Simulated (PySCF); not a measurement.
# A survey of ³³S NMR shifts

How the numbers were obtained: NMR shieldings at PBE0/pcSseg-1/GIAO, structure optimised with PBE0-D3(BJ)/def2-SVP, in PySCF (fast rotation and ring inversion assumed for equivalent nuclei, a single conformation, non-relativistic Hamiltonian, isolated molecule).

Shieldings were converted by a linear fit to measured shifts: ³³S (scatter 31.7 ppm rms vs sulfate, solution or neat liquid). A few per cent of atoms miss by over 2 rms, more outside the fitted compound classes.

Task: Give the ³³S shifts of `[SiH3]S[C@@H]1C[C@H]2CCC[C@H]21`, `[SiH3]S[C@@H]1CC12CCCC2`, `[SiH3]S[C@@H]1CC[C@H]2C[C@@H]1C2`, `[SiH3]SC1=CCCCCC1`.

Result: 
| compound | environment | δ (ppm) |
| --- | --- | --- |
| [SiH3]S[C@@H]1C[C@H]2CCC[C@H]21 | sulfur bonded to C, Si | -430 |
| [SiH3]S[C@@H]1CC12CCCC2 | sulfur bonded to C, Si | -477 |
| [SiH3]S[C@@H]1CC[C@H]2C[C@@H]1C2 | sulfur bonded to C, Si | -422 |
| [SiH3]SC1=CCCCCC1 | sulfur bonded to C, Si | -374 |

Task: Order these by ³³S shift, lowest first.
A. [SiH3]S[C@H]1C[C@H]2C[C@H](C2)C1
B. [SiH3]S[C@H]1CC=CCCC1
C. CC(=S)c1cc[n+]([GaH3-])cc1
D. C#C[SiH2]SCC(C)(C)C

Result: D (-480 ppm, sulfur bonded to C, Si), A (-436 ppm, sulfur bonded to C, Si), B (-390 ppm, sulfur bonded to C, Si), C (729 ppm, thione sulfur).

Relativistic effects, spin–orbit coupling among them, are left out; they matter for the fourth-row atoms present and their neighbours.

Timing: 8 timed runs behind this (PBE0/pcSseg-1 NMR shielding; inputs of 20 to 23 atoms) needed 44 s to 2.2 min of wall time each (median 67 s), on one thread of various Arm Neoverse processors. The hosts were shared with other jobs, which can slow a run.
